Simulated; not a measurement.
`C=CC(=[Se])[SeH]` + H₂Se → `[SeH][SeH]` + `C=CC=[Se]` at 400 K and 1 bar (ligand exchange at the Se–C bond).

Calculated with an electronic-structure code (gas phase, PBE0-D4/def2-TZVP geometries, no zero-point term in ΔE). CCSD(T)/CBS is the MP2 limit (def2-TZVPP, def2-QZVPP) plus CCSD(T) − MP2 in def2-TZVPP, frozen cores. For Se outer-core shells are correlated without core-valence functions, which leaves a few kJ/mol of doubt a bond. Scalar relativity is left out up to krypton. One conformer a species, not always the lowest.

```csv
species,CCSD(T)/CBS energy (Eh),H − E (kJ/mol),S (J/(mol·K))
`C=CC(=[Se])[SeH]`,-4917.92433,180.2,388.9
H₂Se,-2401.89790,49.4,229.5
`[SeH][SeH]`,-4802.61264,59.8,294.4
`C=CC=[Se]`,-2517.21565,177.2,330.7
```

H − E and S are ideal-gas, rigid-rotor, harmonic terms from PBE0-D4/def2-TZVP, for one conformer and one mirror image of each species. 1 Eh = 2625.50 kJ/mol, R = 8.31446 J/(mol·K).

By hand: ΔE, ΔH, ΔS and ΔG.

ΔE = (-4802.61264) + (-2517.21565) − (-4917.92433) − (-2401.89790) = -0.00606 Eh = -15.9 kJ/mol. Δ(H − E) = 59.8 + 177.2 − 180.2 − 49.4 = 7.4, so ΔH = -8.5 kJ/mol. ΔS = 294.4 + 330.7 − 388.9 − 229.5 = 6.7 J/(mol·K). ΔG = -8.5 − 400 × (6.7)/1000 = -11.2 kJ/mol.

By hand: the equilibrium constant, and the temperature at which ΔG would vanish if ΔH and ΔS stayed fixed.

log₁₀ K = −ΔG/(RT ln 10) = 1.5. ΔH and −TΔS have one sign here, so there is no such temperature.

The number of gas molecules stays the same, so ΔS is small and ΔH decides. A doubt of 5 kJ/mol in ΔE shifts log₁₀ K by 0.7 here. Other conformers and mirror images would add mixing entropy, several J/(mol·K) or more a flexible species. Modes under 60 cm⁻¹, often nearly free rotors, make the harmonic entropy too high. These are equilibria of isolated gas molecules and say nothing of rates. Largest T1 diagnostic: 0.018 (customary marks: 0.02 for closed shells, 0.045 for open ones).

ΔS is within the doubt of such terms, so its sign, and with it that verdict, could turn.

Wall-clock times of runs on species here (3 to 9 atoms): PBE0-D4/def2-TZVPP single point (4 runs), 0.56 to 4.6 s each on 2 to 4 threads; CCSD(T)/def2-QZVPP single point, 7.5 s on 2 threads; PBE0-D4/def2-TZVP relaxation (4 runs), 3.7 to 55 s each on 2 to 4 threads; CCSD(T)/def2-TZVPP single point (4 runs), 1.4 s to 4.1 min each on 2 to 4 threads; MP2/def2-QZVPP single point (3 runs), 9 to 48 s each on 2 to 4 threads; PBE0-D4/def2-TZVP vibrational analysis (4 runs), 4.5 s to 3.8 min each on 2 to 4 threads. They ran on various AMD EPYC, Arm Neoverse and Intel Xeon processors. The hosts were shared with other jobs. The program was a development build.
